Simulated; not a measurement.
One change: `OB(O[SiH3])O[SiH3]` becomes `[SiH3]OB(O[SiH3])O[SiH3]`.

PBE0-D4/def2-TZVP geometries, multiplicity 1. Each molecule was computed in one conformer, which needn't be the lowest.

```
                                        property  `OB(O[SiH3])O[SiH3]`
               HOMO energy (PBE/def2-TZVPP) / eV                 -7.50
               LUMO energy (PBE/def2-TZVPP) / eV                 -0.92
              HOMO energy (PBE0/def2-TZVPP) / eV                 -8.96
size of the dipole moment (B3LYP/def2-TZVPP) / D                  0.70
              LUMO energy (PBE0/def2-TZVPP) / eV                 -0.07
  zero-point energy (PBE0-D4/def2-TZVP) / kJ/mol                 210.3
```

Q: Give the same properties after the change, and the shifts. (Estimate.)

A: The calculation gave: 
| property | `[SiH3]OB(O[SiH3])O[SiH3]` | shift |
| --- | --- | --- |
| HOMO energy (PBE/def2-TZVPP) / eV | -7.58 | -0.08 |
| LUMO energy (PBE/def2-TZVPP) / eV | -1.08 | -0.16 |
| HOMO energy (PBE0/def2-TZVPP) / eV | -9.02 | -0.06 |
| size of the dipole moment (B3LYP/def2-TZVPP) / D | 0.00 | -0.70 |
| LUMO energy (PBE0/def2-TZVPP) / eV | -0.23 | -0.16 |
| zero-point energy (PBE0-D4/def2-TZVP) / kJ/mol | 250.3 | 40.0 |

With PBE0 the HOMO falls by 0.06 eV and the LUMO falls by 0.16 eV, so the gap narrows by about 0.10 eV. PBE moves the HOMO by -0.08 eV and ωB97M-V by -0.07 eV. The zero-point energy changes by 40.0 kJ/mol with +9 modes.

Positive LUMOs are unbound, so they and the gaps depend on the basis.

B3LYP here is the variant with VWN-RPA as its local correlation; programs differ in this.

Wall-clock times of runs on species here (13 to 16 atoms): PBE0-D4/def2-TZVPP single point (2 runs), 3.9 to 4.3 s each on 2 to 4 threads, plus one NVIDIA H100 GPU for one of the runs; PBE0-D4/def2-TZVP vibrational analysis (2 runs), 2.1 to 3.6 min each on 2 to 4 threads, plus one NVIDIA H100 GPU for one of the runs. They ran on AMD EPYC 7R13 or Arm Neoverse V2. The hosts and some GPUs were shared, so the times are rough. The program was a development build.
